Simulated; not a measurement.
Consider the ligand exchange at the Hf–C bond: `[CH3][Hf]([F])([F])[Br]` + H–F → `[F][Hf]([F])([F])[Br]` + CH₄.

Program: an electronic-structure code. Geometries: PBE0-D4/def2-TZVP. ΔE: electronic, gas phase. CCSD(T)/CBS is the MP2 limit (def2-TZVPP, def2-QZVPP) plus CCSD(T) − MP2 in def2-TZVPP, frozen cores. This one scheme is used for every species. Functionals use def2-TZVPP. B3LYP here is the variant with VWN-RPA as its local correlation; programs differ in this. Elements past krypton have def2 core potentials. For Br, Hf outer-core shells are correlated without core-valence functions, which leaves a few kJ/mol of doubt a bond. Scalar relativity is left out up to krypton.

```csv
level,ΔE (kcal/mol),difference from CCSD(T)/CBS
LDA (SPW92),-51.0,-0.4
r2SCAN-D4,-54.4,-3.8
B97M-V,-55.5,-4.9
PBE0-D4,-51.5,-0.9
B3LYP-D4,-53.9,-3.3
CAM-B3LYP-D4,-55.1,-4.5
PBE,-53.0,-2.4
BLYP,-55.9,-5.3
PBE0,-52.1,-1.5
B3LYP,-55.0,-4.4
r2SCANh,-54.0,-3.4
HF/def2-SVP,-58.0,-7.4
MP2/def2-SVP,-57.7,-7.1
MP2/def2-TZVPP,-51.3,-0.7
SCS-MP2/def2-TZVPP,-52.6,-2.0
SCS-MP2/def2-QZVPP,-52.3,-1.7
CCSD(T)/CBS,-50.6,0
```

Largest T1 diagnostic among the species: 0.014.

Leaving LDA and LC-ωPBE aside and taking each functional with its dispersion term where it has one, the values, not all of them listed here, spread over 4.1 kcal/mol, from B97M-V to HSE06-D4. LDA lies +1.9 kcal/mol from PBE without D4. At CCSD(T), def2-SVP lies −6.9 kcal/mol from the extrapolated value and def2-TZVPP −0.8 kcal/mol.

CCSD(T)/CBS has its own doubt, a few kJ/mol and more with outer-core shells, so smaller differences from it don't rank the levels.

Wall-clock times of runs on species here (2 to 8 atoms): PBE0-D4/def2-TZVPP single point (4 runs), 0.15 to 3.2 s each; r2SCAN-D4/def2-TZVPP single point (4 runs), 0.5 to 5.5 s each; B97M-V/def2-TZVPP single point (4 runs), 0.45 to 9.5 s each; CCSD(T)/def2-TZVPP single point (4 runs), 0.25 s to 4.4 min each. They ran on 2 to 4 threads of AMD EPYC 7B13 or Arm Neoverse V1 (where recorded). Some hosts were shared, so the times are rough. The program was a development build.
